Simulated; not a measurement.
`CC([SeH])=C=N` + `C[O][GaH2]` → `C[O][GaH][SeH]` + `CC=C=N`  (formal exchange of groups at the Se–C bond)

Calculated with an electronic-structure code (gas phase, PBE0-D4/def2-TZVP geometries, no zero-point term in ΔE). CCSD(T)/CBS adds triple-zeta CCSD(T) − MP2 to the extrapolated MP2 energy (def2 sets, frozen cores). For Ga, Se outer-core shells are correlated without core-valence functions, which leaves a few kJ/mol of doubt a bond. Scalar relativity is left out up to krypton. One conformer a species, not always the lowest.

`CC([SeH])=C=N`:

Cartesian coordinates in Å:
```
C -0.557 1.199 0.370
C -0.009 -0.187 0.250
Se 1.003 -0.963 1.674
C -0.208 -0.975 -0.775
N -0.505 -1.752 -1.665
H -1.173 1.292 1.268
H -1.168 1.454 -0.498
H 0.250 1.933 0.448
H 2.254 -0.229 1.402
H 0.113 -1.771 -2.474
```

`C[O][GaH2]`:

Z-matrix (Å, degrees):
```
C
O 1 1.402
H 1 1.099 2 113.2
H 1 1.096 2 110.0 3 120.7
H 1 1.096 2 110.0 3 -120.7
Ga 2 1.782 1 123.8 3 0.0
H 6 1.565 2 115.8 1 -0.0
H 6 1.555 2 113.9 1 180.0
```

`C[O][GaH][SeH]`:

```xyz
9

C     0.682   -0.464    1.357
O    -0.152    0.258    0.488
Ga   -0.203   -0.031   -1.268
Se   -1.691    1.346   -2.378
H     1.366    0.220    1.872
H     0.077   -0.973    2.116
H     1.288   -1.224    0.847
H     0.695   -1.122   -1.923
H    -2.060    1.991   -1.110
```

`CC=C=N`:

Cartesian coordinates in Å:
```
C 0.577 0.798 -0.849
C -0.515 0.335 0.067
C -0.528 -0.831 0.656
N -0.596 -1.965 1.105
H 1.064 1.698 -0.463
H 1.341 0.029 -0.973
H 0.180 1.039 -1.839
H -1.352 0.995 0.274
H -0.171 -2.098 2.022
```

```csv
species,CCSD/CBS(def2) energy (Eh)
`CC([SeH])=C=N`,-2572.46677
`C[O][GaH2]`,-2040.14268
`C[O][GaH][SeH]`,-4440.88889
`CC=C=N`,-171.77850
```

(1) Work out ΔE.

Largest T1 diagnostic among the species: 0.015.

Answers

(1) ΔE = (-4440.88889) + (-171.77850) − (-2572.46677) − (-2040.14268) = -0.05794 Eh = -152.1 kJ/mol. CCSD(T)/CBS gives -148.8 kJ/mol.

From PBE to PBE0 (25 % exact exchange), in def2-TZVPP and without D4, ΔE moves by −6.3 kJ/mol. In def2-TZVPP, CCSD(T) changes the Hartree–Fock value by +17.4 kJ/mol (the triples alone add +3.3 kJ/mol) and MP2 changes it by +20.5 kJ/mol.

Wall times of runs on species here (8 to 10 atoms): PBE0-D4/def2-TZVPP single point (4 runs), 2 to 7 s each; PBE0-D4/def2-TZVP relaxation (4 runs), 25 to 66 s each; CCSD(T)/def2-TZVPP single point (4 runs), 53 s to 3.9 min each; PBE0-D4/def2-TZVP vibrational analysis (3 runs), 1.7 to 2.7 min each. They ran on 2 to 4 threads of Arm Neoverse V1 or Intel Xeon 6975P-C (where recorded). Some hosts were shared with other jobs. The program was a development build.
